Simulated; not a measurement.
Reactions of `[SiH3]N[SiH2]S`.

Program: an electronic-structure code. Geometries: PBE0-D4/def2-TZVP. ΔE: electronic, gas phase. CCSD(T)/CBS is the MP2 limit (def2-TZVPP, def2-QZVPP) plus CCSD(T) − MP2 in def2-TZVPP, frozen cores. This one scheme is used for every species. Functionals use def2-TZVPP. def2 core potentials past Kr. For Hf, In, Se, Sn outer-core shells are correlated without core-valence functions, which leaves a few kJ/mol of doubt a bond. Scalar relativity is left out up to krypton. Each species was taken in one conformer, which may not be the lowest. Close contacts that the SMILES don't draw, and that count in the energies: H···Hf 2.70 Å in `C[S][Hf]([F])([F])[F]`; Se···B 2.27 Å in `BC(N)=[Se]`; Se···B 2.31 Å in `BC(=[Se])[SiH2]S`.

| reaction | r2SCAN-D4 (eV) |
| --- | --- |
| `[SiH3]N[SiH2]S` + `[OH][Al]([OH])[OH]` → `[OH][Al]([OH])[O][SiH3]` + `N[SiH2]S` | -0.52 |
| `[SiH3]N[SiH2]S` + `[OH][Al]([Cl])[Cl]` → `[SiH3][O][Al]([Cl])[Cl]` + `N[SiH2]S` | -0.51 |
| `[SiH3]N[SiH2]S` + `C[S][Hf]([F])([F])[F]` → `C[SiH](S)N[SiH3]` + `[F][Hf]([F])([F])[SH]` | -0.70 |
| `[SiH3]N[SiH2]S` + `BC(N)=[Se]` → `BC(=[Se])[SiH2]S` + `NN[SiH3]` | 3.03 |
| `[SiH3]N[SiH2]S` + `OCS` → `OCS[SiH2]S` + `N[SiH3]` | -0.16 |
| `[SiH3]N[SiH2]S` + `O[Si](F)([SiH3])Cl` → `[SiH3]N[SiH2]Cl` + `O[Si](F)([SiH3])S` | 0.00 |
| `[SiH3]N[SiH2]S` + `CC[SeH]` → `CC[Se][SiH3]` + `N[SiH2]S` | -0.05 |
| `[SiH3]N[SiH2]S` + `C=C[SiH2][SnH3]` → `C=C[SiH2][SiH2]S` + `[SiH3][NH][SnH3]` | 0.92 |
| `[SiH3]N[SiH2]S` + `[OH][In]([Cl])[O][SiH3]` → `[SiH3][O][In]([Cl])[O][SiH3]` + `N[SiH2]S` | -0.42 |
| `[SiH3]N[SiH2]S` + silanol → `[SiH3]N[SiH2]O[SiH3]` + H₂S | -0.59 |

**Question.** Give the CCSD(T)/CBS values in the same order. (Best estimate.)

**Answer.** The program gave: -0.50, -0.51, -0.68, 2.87, -0.07, 0.01, -0.02, 0.91, -0.44, -0.63 eV.

Largest T1 diagnostic: 0.018, for `BC(=[Se])[SiH2]S`.

Wall-clock times of runs on species here (3 to 14 atoms): PBE0-D4/def2-TZVPP single point (28 runs), 0.25 to 18 s each on 2 to 4 threads, plus one NVIDIA H100 GPU for 2 of the runs; PBE0-D4/def2-TZVP vibrational analysis (18 runs), 2.9 s to 4.5 min each on 2 to 4 threads, plus one NVIDIA H100 GPU for one of the runs. They ran on various AMD EPYC, Arm Neoverse and Intel Xeon processors (where recorded). Some hosts and some GPUs were shared, so the times are rough. The program was a development build.
